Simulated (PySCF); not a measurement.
The numbers are results of PBE-D3(BJ)/def2-TZVP // B3LYP-D3(BJ)/def2-SVP (PySCF), not measurements. Gas-phase values, no solvent. One relaxed conformer stands for a flexible species; it need not be the lowest. Excitations are Tamm–Dancoff values on a coarser integration grid. The basis has no diffuse functions, so Rydberg states are missing or too high.

Reference species (SMILES): `Bc1cc2cccc-2ccc1F` (neutral, multiplicity 1).

```yaml
T1 excitation (TDA): 1.91 eV
HOMO–LUMO gap: 2.17 eV
LUMO: -3.33 eV
```

Changed species: `Bc1c(F)cccc2cccc1-2`.

Question: What does the change do to the T1 excitation (TDA), HOMO–LUMO gap and LUMO?

Answer: the T1 excitation (TDA) decreases by 0.10 eV, to 1.81 eV; the HOMO–LUMO gap falls by 0.21 eV, to 1.96 eV; the LUMO goes up by 0.27 eV, to -3.06 eV.
